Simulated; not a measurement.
The plutonium ion Pu9+, configuration [Hg] 5f3 6p2 (the NIST ground configuration).

All-electron calculation, Dirac Kohn-Sham, PBE, spin-unpolarised, spherical densities, finite nucleus; open shells fill j = l - 1/2 first; Fermi nuclear charge, rms radius 5.8948 fm. Program: a radial shooting solver on a logarithmic mesh with Libxc functionals.

Energy parts (hartree):
total: -29650.6698
kinetic: 36688.7773
electron-nucleus: -76475.2541
Hartree: 10629.3369
exchange-correlation: -493.5299

Orbitals (lengths in bohr, moments of r in powers of bohr; r(90%) holds 90 % of the orbital's charge):
| orbital | occ. | eigenvalue (hartree) | <r^2> | r(90%) |
|---|---|---|---|---|
| 1s1/2 | 2 | -4483.335 | 0.0002466 | 0.0246 |
| 2s1/2 | 2 | -848.0444 | 0.003618 | 0.0867 |
| 2p1/2 | 2 | -819.5016 | 0.002477 | 0.0749 |
| 2p3/2 | 4 | -662.9195 | 0.003639 | 0.0888 |
| 3s1/2 | 2 | -219.0463 | 0.02341 | 0.211 |
| 3p1/2 | 2 | -205.8270 | 0.02096 | 0.202 |
| 3p3/2 | 4 | -169.5448 | 0.02705 | 0.228 |
| 3d3/2 | 4 | -148.3971 | 0.02024 | 0.204 |
| 3d5/2 | 6 | -141.1220 | 0.02185 | 0.211 |
| 4s1/2 | 2 | -59.94597 | 0.1080 | 0.443 |
| 4p1/2 | 2 | -53.90455 | 0.1073 | 0.445 |
| 4p3/2 | 4 | -44.33705 | 0.1343 | 0.496 |
| 4d3/2 | 4 | -34.66633 | 0.1329 | 0.503 |
| 4d5/2 | 6 | -32.91733 | 0.1414 | 0.518 |
| 4f5/2 | 6 | -20.19802 | 0.1332 | 0.522 |
| 4f7/2 | 8 | -19.73327 | 0.1373 | 0.530 |
| 5s1/2 | 2 | -16.95810 | 0.4558 | 0.901 |
| 5p1/2 | 2 | -14.55955 | 0.4913 | 0.940 |
| 5p3/2 | 4 | -12.21370 | 0.6117 | 1.05 |
| 5d3/2 | 4 | -8.65911 | 0.7507 | 1.18 |
| 5d5/2 | 6 | -8.30129 | 0.7976 | 1.21 |
| 5f5/2 | 3 | -4.41618 | 1.364 | 1.64 |
| 5f7/2 | 0 | -4.35984 | 1.402 | 1.66 |
| 6s1/2 | 2 | -5.98058 | 1.896 | 1.83 |
| 6p1/2 | 2 | -5.17321 | 2.185 | 1.97 |
| 6p3/2 | 0 | -4.63087 | 2.653 | 2.16 |

The highest occupied level is 5f5/2 at -120.17 eV. The configuration is held as typed, so some empty levels lie below it. Summed over all electrons, <r^2> = 29.06 bohr^2, which gives a Langevin (diamagnetic) susceptibility term of -23 x 10^-6 cm^3/mol. The electron density at the nucleus is 7.246e+06 e/bohr^3. For comparison, the ionisation energy in NIST's Atomic Spectra Database is 139 eV (theoretical). In exact Kohn-Sham theory the highest level is minus the ionisation energy; the functional's error, spin-orbit coupling or QED terms that a run lacks, the filling of open shells and the uncertainty of a tabulated value can all part the two.

Beside tabulated values, note that spin-unpolarised runs miss the spin-polarisation part of the exchange energy of open shells.

The run behind this took 0.19 s of wall time on one thread (processor not recorded).
